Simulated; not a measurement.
`F[CH2][Zn][F]` + H₂ → `[F][ZnH]` + fluoromethane at 600 K and 1 bar (hydrogenolysis of a Zn–C bond).

Program: an electronic-structure code. Geometries: PBE0-D4/def2-TZVP. ΔE: electronic, gas phase. CCSD(T)/CBS adds triple-zeta CCSD(T) − MP2 to the extrapolated MP2 energy (def2 sets, frozen cores). This one scheme is used for every species. Scalar relativity is left out up to krypton. Each species was taken in one conformer, which may not be the lowest.

| species | CCSD(T)/CBS energy (Eh) | H − E (kJ/mol) | S (J/(mol·K)) |
| --- | --- | --- | --- |
| `F[CH2][Zn][F]` | -2017.23103 | 123.2 | 370.5 |
| H₂ | -1.17544 | 43.9 | 150.8 |
| `[F][ZnH]` | -1878.79355 | 46.7 | 267.2 |
| `CF` | -139.63461 | 127.6 | 254.6 |

H − E and S are ideal-gas, rigid-rotor, harmonic terms from PBE0-D4/def2-TZVP, for one conformer and one mirror image of each species. The MP2-based limit puts H₂ 0.8 mEh under its directly extrapolated value; such offsets cancel only in part. 1 Eh = 2625.50 kJ/mol, R = 8.31446 J/(mol·K).

By hand: ΔE, ΔH, ΔS and ΔG.

ΔE = (-1878.79355) + (-139.63461) − (-2017.23103) − (-1.17544) = -0.02169 Eh = -56.9 kJ/mol. Δ(H − E) = 46.7 + 127.6 − 123.2 − 43.9 = 7.2, so ΔH = -49.7 kJ/mol. ΔS = 267.2 + 254.6 − 370.5 − 150.8 = 0.5 J/(mol·K). ΔG = -49.7 − 600 × (0.5)/1000 = -50.0 kJ/mol.

By hand: the equilibrium constant, and the temperature at which ΔG would vanish if ΔH and ΔS stayed fixed.

log₁₀ K = −ΔG/(RT ln 10) = 4.4. ΔH and −TΔS have one sign here, so there is no such temperature. One of them is within its doubt of zero, so this could turn.

The number of gas molecules stays the same, so ΔS is small and ΔH decides. A doubt of 5 kJ/mol in ΔE shifts log₁₀ K by 0.4 here. Other conformers and mirror images would add mixing entropy, several J/(mol·K) or more a flexible species. These are equilibria of isolated gas molecules and say nothing of rates. Largest T1 diagnostic: 0.018 (customary marks: 0.02 for closed shells, 0.045 for open ones).

Wall times of runs on species here (2 to 6 atoms): PBE0-D4/def2-TZVP relaxation (4 runs), 0.15 to 23 s each; PBE0-D4/def2-TZVP vibrational analysis (4 runs), 0.15 to 56 s each. They ran on 2 threads of AMD EPYC 7R13 or Arm Neoverse V1 (where recorded). Some hosts were shared with other jobs. The program was a development build.
